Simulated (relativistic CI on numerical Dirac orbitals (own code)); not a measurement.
## Calculated levels, Bh¹⁰²⁺

Computed by Dirac-Coulomb-Breit CI, separate exchange-only KLI orbitals for each configuration, QED by a radiative potential, unscaled Slater integrals (own radial code, finite nucleus).

Configurations in the expansion (outside the closed core 1s2): 2s2 2p, 2s 2p2, 2p3, 2s2 3s, 2s2 3p, 2s2 3d, 2p2 3s, 2p2 3p, 2s 2p 3s, 2p2 3d, 2s 2p 3p, 2s2 4s, 2s 2p 3d, 2s2 4p, 2s2 4d, 2s2 4f. Levels of other configurations are missing.

The lowest level is 2s2 2p 2P°_1/2, with 100 % of that term; Hund's rules for 2s2 2p give 2P° with J = 1/2, in agreement.

```
No.  Configuration  Term    J   E (eV)    %  Landé g  Lifetime (s)
  1         2s2 2p   2P°  1/2      0.0  100    0.540              
  2         2s 2p2    4P  1/2    521.9   46    1.897      1.63e-11
  3         2s2 2p   2P°  3/2   8889.1   99    1.254      1.45e-13
  4         2s 2p2    4P  3/2   9242.3   89    1.566      1.11e-13
  5         2s 2p2    2D  5/2   9280.2   66    1.239      7.10e-12
  6         2s 2p2    2D  3/2   9420.6   60    0.930      1.43e-15
  7         2s 2p2    2P  1/2   9425.2   67    1.274      1.38e-15
  8            2p3   2P°  3/2   9945.5   49    1.257      1.91e-15
  9         2s 2p2    4P  5/2  18159.6   66    1.375      5.72e-15
 10         2s 2p2    2S  1/2  18351.5   67    1.868      1.79e-15
 11         2s 2p2    2P  3/2  18353.6   57    1.129      9.24e-16
 12            2p3   4S°  3/2  18739.7   56    1.396      9.37e-16
 13            2p3   2D°  5/2  18753.7  100    1.111      9.55e-16
 14            2p3   2P°  1/2  18863.3  100    0.540      9.11e-16
 15         2s2 3s    2S  1/2  27091.8   98    1.950      4.67e-16
 16         2s2 3p   2P°  1/2  27248.1   96    0.622      1.05e-14
 17       2s 2p 3s   4P°  1/2  27425.9   87    2.341      5.12e-16
 18       2s 2p 3s   4P°  3/2  27457.7   56    1.459      4.69e-16
 19       2s 2p 3s   2P°  1/2  27531.3   96    0.568      5.40e-16
 20       2s 2p 3p    4D  1/2  27552.4   72    0.196      8.34e-16
 21       2s 2p 3p    4D  3/2  27581.6   38    1.013      3.21e-16
 22       2s 2p 3p    4P  1/2  27694.5   44    1.832      5.14e-16
 23            2p3   2P°  3/2  27730.6   50    1.250      6.22e-16
 24         2p2 3s    4P  1/2  28030.0   44    1.951      5.65e-16
 25         2p2 3p   2P°  1/2  28140.1   47    0.614      2.11e-16
 26         2s2 3p   2P°  3/2  29877.2   99    1.298      6.57e-15
 27         2s2 3d    2D  3/2  29957.4   98    0.765      1.07e-16
 28       2s 2p 3p    4P  3/2  30209.8   33    1.381      1.81e-15
 29       2s 2p 3p    2D  5/2  30244.0   43    1.264      7.53e-15
 30       2s 2p 3p    2D  3/2  30256.0   42    1.191      8.29e-16
 31       2s 2p 3p    2P  1/2  30261.2   45    1.354      4.92e-16
 32       2s 2p 3d   4F°  3/2  30276.5   65    0.586      3.68e-16
 33       2s 2p 3d   2F°  5/2  30311.3   39    0.946      7.08e-16
 34       2s 2p 3d   2P°  3/2  30331.5   30    1.067      9.37e-17
 35       2s 2p 3d   4D°  1/2  30338.2   51    0.464      8.62e-17
 36         2s2 3d    2D  5/2  30528.1   98    1.168      1.37e-16
 37         2p2 3p   2P°  3/2  30789.3   35    1.292      7.07e-16
 38       2s 2p 3d   4P°  5/2  30850.9   32    1.281      1.36e-16
 39         2p2 3d    2D  3/2  30852.6   43    0.764      6.60e-16
 40       2s 2p 3d   2F°  7/2  30885.0   43    1.181      1.38e-16
 41       2s 2p 3d   2F°  5/2  30901.7   43    1.057      1.35e-16
 42       2s 2p 3d   2P°  3/2  30911.2   39    1.150      1.37e-16
 43         2p2 3d    2D  5/2  31429.3   37    1.168      1.36e-16
 44         2s2 4s    2S  1/2  36225.7  100    1.973      6.54e-16
 45         2s2 4p   2P°  1/2  36287.2  100    0.638      1.24e-15
 46       2s 2p 3s   4P°  5/2  36350.9  100    1.517      7.21e-16
 47       2s 2p 3s   2P°  3/2  36404.8   73    1.341      3.95e-16
 48       2s 2p 3p    2D  5/2  36519.5   44    1.251      3.32e-16
 49       2s 2p 3s   2P°  1/2  36524.3   89    0.806      3.10e-16
 50       2s 2p 3p    4P  3/2  36526.2   45    1.570      8.23e-16
 51       2s 2p 3s   2P°  3/2  36543.8   83    1.338      5.28e-16
 52       2s 2p 3p    2P  1/2  36677.5   45    1.250      2.79e-16
 53       2s 2p 3p    2D  3/2  36678.2   60    0.933      3.88e-16
 54         2p2 3s    4P  3/2  36871.3   88    1.610      6.32e-16
 55         2p2 3s    2D  5/2  36882.8   66    1.252      5.79e-16
 56         2p2 3s    2P  1/2  36890.2   66    1.257      3.42e-16
 57         2p2 3s    2D  3/2  36899.0   63    0.894      3.58e-16
 58         2p2 3p   4P°  1/2  36970.5   50    1.701      1.94e-16
 59         2p2 3p   4D°  3/2  36973.4   52    1.075      1.94e-16
 60         2p2 3p   2F°  5/2  36979.3   51    0.985      1.94e-16
 61         2p2 3p   2P°  3/2  37097.5   43    1.253      1.93e-16
 62         2s2 4p   2P°  3/2  37370.6  100    1.314      4.49e-15
 63         2s2 4d    2D  3/2  37401.4  100    0.780      2.45e-16
 64         2s2 4d    2D  5/2  37644.9  100    1.182      3.07e-16
 65         2s2 4f   2F°  5/2  37658.7  100    0.838      5.81e-16
 66         2s2 4f   2F°  7/2  37770.5  100    1.125      6.21e-16
 67       2s 2p 3p    4D  7/2  39117.6  100    1.362      8.18e-15
 68       2s 2p 3p    2P  3/2  39138.9   55    1.428      7.68e-16
 69       2s 2p 3p    4P  5/2  39170.2   54    1.352      8.70e-16
 70       2s 2p 3p    2S  1/2  39181.0   47    1.273      4.71e-16
```

Energies count from the lowest computed level; ° marks odd parity; lifetimes are radiative, by E1, M1, E2, M2 decay to levels of this space only.

The mean weight of the leading LS term, summed over parents, in these 70 levels is 66 %, and that of the leading jj configuration (from the same eigenvectors) 99 %, so jj coupling describes them better and the LS labels are nominal.

At this charge energies of transitions that change n are usually good to better than 1 %, and those within a shell (Δn = 0) to a few per cent.

LS names give the leading component of a level, which can be under half, so a name can repeat, a term be missing and a line seem to break the LS rules.

Timing: the calculation behind this took 0.41 s of wall time on one thread (processor not recorded).
